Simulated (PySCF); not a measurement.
## Radial density of Hs¹⁰⁰⁺ (hassium, charge +100)

BHandHLYP, [He] 2s2 2p4, high-spin 3P determinant. Calculation: PySCF 2.14, in an even-tempered Gaussian basis (17 s from 99 bohr⁻², ratio 2.2; 10 p from 130 bohr⁻², ratio 2.2; 5 d from 490 bohr⁻², ratio 2.4; 5 f from 730 bohr⁻², ratio 2.4; 4 g from 1100 bohr⁻², ratio 2.4); no relativity, point nucleus.

| r (bohr) | 4πr²ρ (e/bohr) | 4πr²(ρα − ρβ) |
| --- | --- | --- |
| 0.000235 | 0.5853 | 0.0000 |
| 0.000395 | 1.600 | 0.0000 |
| 0.000664 | 4.270 | 0.0000 |
| 0.00112 | 10.95 | 0.0011 |
| 0.00188 | 26.29 | 0.0104 |
| 0.00316 | 56.38 | 0.0766 |
| 0.00531 | 100.3 | 0.4940 |
| 0.00894 | 131.3 | 2.6963 |
| 0.0150 | 113.0 | 11.2779 |
| 0.0253 | 94.76 | 30.4710 |
| 0.0425 | 118.3 | 39.7492 |
| 0.0716 | 54.96 | 15.3105 |
| 0.120 | 3.094 | 0.7608 |
| 0.202 | 0.006459 | 0.0014 |

A non-relativistic calculation at this Z misses sizeable relativistic shifts. Spin-orbit coupling is strong in this species (close to jj coupling), so the high-spin LS determinant is a model state, not a physical level.
